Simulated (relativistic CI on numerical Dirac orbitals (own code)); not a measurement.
# Calculated levels, Ra2+

Computed by Dirac-Coulomb-Breit CI, orbitals from a KLI potential per configuration, model QED, valence Slater integrals scaled by 0.85, P86 correlation energy added to each configuration (own radial code, finite nucleus).

CI space (outside the closed core [Xe] 4f14 5d10): 6s2 6p6, 6s2 6p5 6d, 6s2 6p5 6f, 6s2 6p5 7s, 6s2 6p5 7p, 6s2 6p5 5f, 6s 6p6 6d, 6s2 6p5 8s, 6s2 6p5 7d, 6s2 6p5 8p, 6s2 6p5 9s, 6s2 6p5 8d, 6s2 6p5 5g, 6s2 6p5 9p, 6s2 6p5 7f, 6s 6p6 6f, 6p6 6d2, 6p5 6d3, 6p5 6d2 6f, 6p5 6d2 7s, 6p5 6d2 7p, 6p5 5f 6d2. Double excitations out of closed p, d and f shells are left out; levels of such configurations are missing from the list, as are those of other unlisted configurations, and high levels can miss mixing partners. These lack a partner that the ground configuration has and come out too high: 6s2 6p5 8s, 6s2 6p5 7d, 6s2 6p5 8p, 6s2 6p5 9s, 6s2 6p5 8d.

```tsv
No.	Configuration	Term	J	E (cm⁻¹)	%	Landé g	jj configuration (%)
1	6s2 6p6	1S	0	0.0	100		closed (100)
2	6s2 6p5 6d	3P°	0	120027.1	99		6p3/2^3 6d3/2 (99)
3	6s2 6p5 6d	3P°	1	121799.6	77	1.364	6p3/2^3 6d3/2 (67)
4	6s2 6p5 7s	3P°	2	123326.6	59	1.447	6p3/2^3 7s (59)
5	6s2 6p5 6d	3F°	4	126885.0	100	1.250	6p3/2^3 6d5/2 (100)
6	6s2 6p5 6d	3F°	3	128038.8	62	1.089	6p3/2^3 6d3/2 (98)
7	6s2 6p5 7s	1P°	1	129459.5	56	1.166	6p3/2^3 7s (85)
8	6s2 6p5 6d	3D°	2	129957.8	36	1.316	6p3/2^3 6d3/2 (52)
9	6s2 6p5 6d	1D°	2	131280.9	54	1.035	6p3/2^3 6d5/2 (53)
10	6s2 6p5 6d	3D°	3	134198.5	63	1.212	6p3/2^3 6d5/2 (98)
11	6s2 6p5 6d	3D°	1	147048.6	52	0.778	6p3/2^3 6d5/2 (69)
12	6s2 6p5 7p	3S	1	153301.1	52	1.700	6p3/2^3 7p1/2 (91)
13	6s2 6p5 7p	3D	2	154459.8	51	1.147	6p3/2^3 7p1/2 (98)
14	6s2 6p5 5f	3D	1	157250.3	98	0.506	6p3/2^3 5f5/2 (98)
15	6s2 6p5 5f	3D	2	160376.2	83	1.100	6p3/2^3 5f5/2 (60)
16	6s2 6p5 7p	3D	3	160524.1	100	1.334	6p3/2^3 7p3/2 (100)
17	6s2 6p5 7p	1P	1	161124.6	62	1.152	6p3/2^3 7p3/2 (91)
18	6s2 6p5 5f	3G	5	162562.1	99	1.200	6p3/2^3 5f7/2 (99)
19	6s2 6p5 7p	3P	2	162829.4	69	1.348	6p3/2^3 7p3/2 (98)
20	6s2 6p5 5f	3G	4	164174.1	61	1.044	6p3/2^3 5f5/2 (97)
21	6s2 6p5 5f	3D	3	164511.3	57	1.215	6p3/2^3 5f7/2 (85)
22	6s2 6p5 7p	1S	0	166203.3	61		6p3/2^3 7p3/2 (98)
23	6s2 6p5 5f	1F	3	168001.8	40	0.940	6p3/2^3 5f5/2 (85)
24	6s2 6p5 5f	3F	4	169993.4	63	1.163	6p3/2^3 5f7/2 (96)
25	6s2 6p5 5f	1D	2	174764.2	49	0.858	6p3/2^3 5f7/2 (57)
26	6s2 6p5 6d	3F°	2	175852.9	69	0.782	6p1/2 6p3/2^4 6d3/2 (99)
27	6s2 6p5 7s	3P°	0	176450.2	100		6p1/2 6p3/2^4 7s (100)
28	6s2 6p5 7s	3P°	1	177252.0	64	1.319	6p1/2 6p3/2^4 7s (99)
29	6s2 6p5 6d	3D°	2	178273.8	42	1.258	6p1/2 6p3/2^4 6d5/2 (96)
30	6s2 6p5 6d	3F°	3	179968.2	38	1.116	6p1/2 6p3/2^4 6d5/2 (98)
31	6s2 6p5 6d	1P°	1	184902.8	34	0.907	6p1/2 6p3/2^4 6d3/2 (66)
32	6s2 6p5 8s	3P°	2	190704.9	97	1.495	6p3/2^3 8s (97)
33	6s2 6p5 8s	1P°	1	191354.7	60	1.191	6p3/2^3 8s (91)
34	6s2 6p5 7d	3P°	0	192592.1	100		6p3/2^3 7d3/2 (100)
35	6s2 6p5 7d	3P°	1	193674.1	65	1.200	6p3/2^3 7d3/2 (88)
36	6s2 6p5 7d	3F°	3	194232.2	54	1.067	6p3/2^3 7d3/2 (99)
37	6s2 6p5 7d	3F°	4	194416.4	100	1.250	6p3/2^3 7d5/2 (100)
38	6s2 6p5 7d	3D°	2	194729.0	58	1.217	6p3/2^3 7d3/2 (80)
39	6s2 6p5 7d	1D°	2	195399.4	63	1.068	6p3/2^3 7d5/2 (79)
40	6s2 6p5 7d	3D°	3	196030.5	70	1.237	6p3/2^3 7d5/2 (100)
41	6s2 6p5 8p	3S	1	201319.6	51	1.710	6p3/2^3 8p1/2 (87)
42	6s2 6p5 8p	3D	2	201888.8	50	1.149	6p3/2^3 8p1/2 (99)
43	6s2 6p5 7p	3D	1	202635.7	40	0.648	6p1/2 6p3/2^4 7p1/2 (55)
44	6s2 6p5 7d	1P°	1	204160.5	34	0.912	6p3/2^3 7d5/2 (58)
45	6s2 6p5 8p	3D	3	204244.6	91	1.320	6p3/2^3 8p3/2 (91)
46	6s2 6p5 6f	3D	2	204415.8	70	1.090	6p3/2^3 6f7/2 (49)
47	6s2 6p5 8p	1P	1	204602.8	47	0.962	6p3/2^3 8p3/2 (64)
48	6s2 6p5 8p	1S	0	205230.1	42		6p3/2^3 8p3/2 (61)
49	6s2 6p5 8p	3P	2	205336.9	69	1.350	6p3/2^3 8p3/2 (99)
50	6s2 6p5 6f	3G	4	205339.9	53	1.041	6p3/2^3 6f5/2 (97)
51	6s2 6p5 6f	3D	3	205411.9	35	1.200	6p3/2^3 6f7/2 (70)
52	6s2 6p5 6f	3G	5	205450.2	99	1.200	6p3/2^3 6f7/2 (99)
53	6s2 6p5 6f	3D	1	205744.5	40	0.684	6p1/2 6p3/2^4 7p1/2 (44)
54	6s2 6p5 6f	1F	3	206179.4	42	0.942	6p3/2^3 6f5/2 (79)
55	6s2 6p5 6f	3F	4	207116.9	67	1.171	6p3/2^3 6f7/2 (96)
56	6s2 6p5 6f	1D	2	207408.0	50	0.841	6p3/2^3 6f5/2 (54)
57	6s2 6p5 7p	3P	0	209879.8	33		6p1/2 6p3/2^4 7p1/2 (59)
58	6s2 6p5 7p	3P	1	211446.4	52	1.483	6p1/2 6p3/2^4 7p3/2 (96)
59	6s2 6p5 7p	3D	2	211637.8	46	1.164	6p1/2 6p3/2^4 7p3/2 (93)
60	6s2 6p5 5f	3G	3	211934.3	57	0.858	6p1/2 6p3/2^4 5f5/2 (89)
61	6s2 6p5 5f	3F	3	213062.6	35	1.166	6p1/2 6p3/2^4 5f7/2 (85)
62	6s2 6p5 5f	1G	4	214792.9	34	1.095	6p1/2 6p3/2^4 5f7/2 (95)
63	6s2 6p5 9s	3P°	2	217260.5	98	1.498	6p3/2^3 9s (98)
64	6s2 6p5 9s	1P°	1	217609.4	64	1.175	6p3/2^3 9s (97)
65	6s2 6p5 8d	3P°	0	218842.3	100		6p3/2^3 8d3/2 (100)
66	6s2 6p5 8d	3P°	1	219172.0	75	1.265	6p3/2^3 8d3/2 (86)
67	6s2 6p5 8d	3F°	3	219418.3	53	1.065	6p3/2^3 8d3/2 (100)
68	6s2 6p5 8d	3D°	2	219642.1	59	1.216	6p3/2^3 8d3/2 (80)
69	6s2 6p5 8d	3F°	4	219652.6	100	1.250	6p3/2^3 8d5/2 (100)
70	6s2 6p5 5f	1D	2	219699.7	41	0.914	6p1/2 6p3/2^4 5f5/2 (81)
```

Energies count from the lowest computed level; ° marks odd parity. Filled j subshells are mostly left out of the jj labels.

The mean weight of the leading LS term, summed over parents, in these 70 levels is 63 %, and that of the leading jj configuration (from the same eigenvectors) 86 %, so jj coupling describes them better and the LS labels are nominal.

Correlation outside the listed configurations is missing or only estimated: errors of thousands of cm⁻¹ between configurations and terms are usual at this charge. Rates and lifetimes follow the computed energies and can be off by large factors. The fine structure of a lone outer electron comes out too small, for d and f at times inverted, and misplaced configurations move strength between like terms.

LS names give the leading component of a level, which can be under half, so a name can repeat, a term be missing and a line seem to break the LS rules.

Time and hardware: the run behind this took 4 s of wall time on one thread of Arm Neoverse V1. The host was shared with other jobs, which can slow a run.
